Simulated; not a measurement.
The calcium ion Ca3+, 17 electrons, occupied as [Ne] 3s2 3p5.

Method: scalar-relativistic Kohn-Sham, PBEsol, spin-polarised, spherical densities, finite nucleus; open shells are filled with parallel spins first; Fermi nuclear charge, rms radius 3.4776 fm; computed with a radial shooting solver on a logarithmic mesh with Libxc functionals.

Energy parts (eV):
part                      energy
total                 -18420.415
kinetic                18544.958
electron-nucleus      -43203.286
Hartree                 7168.107
exchange-correlation    -930.194

Orbitals (lengths in bohr, moments of r in powers of bohr):
| orbital | occ. | eigenvalue (eV) | <r^4> | <r> | <r^2> |
|---|---|---|---|---|---|
| 1s up | 1 | -3980.791 | 0.0001631 | 0.07691 | 0.007957 |
| 1s down | 1 | -3980.471 | 0.0001631 | 0.07691 | 0.007956 |
| 2s up | 1 | -449.4843 | 0.04392 | 0.3645 | 0.1573 |
| 2s down | 1 | -449.1999 | 0.04381 | 0.3644 | 0.1572 |
| 2p up | 3 | -370.3732 | 0.03677 | 0.3277 | 0.1329 |
| 2p down | 3 | -369.9765 | 0.03667 | 0.3276 | 0.1328 |
| 3s up | 1 | -79.8514 | 3.307 | 1.123 | 1.446 |
| 3s down | 1 | -78.4354 | 3.360 | 1.126 | 1.455 |
| 3p up | 3 | -60.2167 | 4.748 | 1.203 | 1.686 |
| 3p down | 2 | -58.8647 | 4.879 | 1.209 | 1.705 |
| 3d up | 0 | -31.3909 | 12.47 | 1.435 | 2.506 |
| 3d down | 0 | -30.2729 | 13.49 | 1.457 | 2.595 |
| 4s up | 0 | -23.8359 | 117.6 | 2.830 | 9.007 |
| 4s down | 0 | -23.4836 | 121.9 | 2.855 | 9.168 |

The highest occupied level is 3p down at -58.865 eV. The density falls to 0.001 e/bohr^3 at r = 2.81 bohr. The electron density at the nucleus is 6176 e/bohr^3 (large components only).

Timing: the calculation behind this took 0.12 s (wall time) on one thread (processor not recorded).
